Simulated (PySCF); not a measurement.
SiOBr2, SMILES O=[Si](Br)Br. Heavy atoms are numbered as in [Si:1](=[O:2])([Br:3])[Br:4].

Geometry: B3LYP-D3(BJ)/def2-SVP.

Computed with PBE/def2-TZVPD (PySCF).

Mulliken values depend strongly on the basis, most of all with diffuse functions as here. ESP charges are fitted to the potential on shells at 1.4 to 2.0 van der Waals radii. Atomic charges (e), one atom of each kind:

| atom | Mulliken | IAO | ESP fit | meta-Löwdin |
|---|---|---|---|---|
| Si1 | 0.63 | 1.05 | 0.42 | 1.02 |
| O2 | -0.37 | -0.74 | -0.42 | -0.71 |
| Br3 | -0.13 | -0.16 | 0.00 | -0.15 |
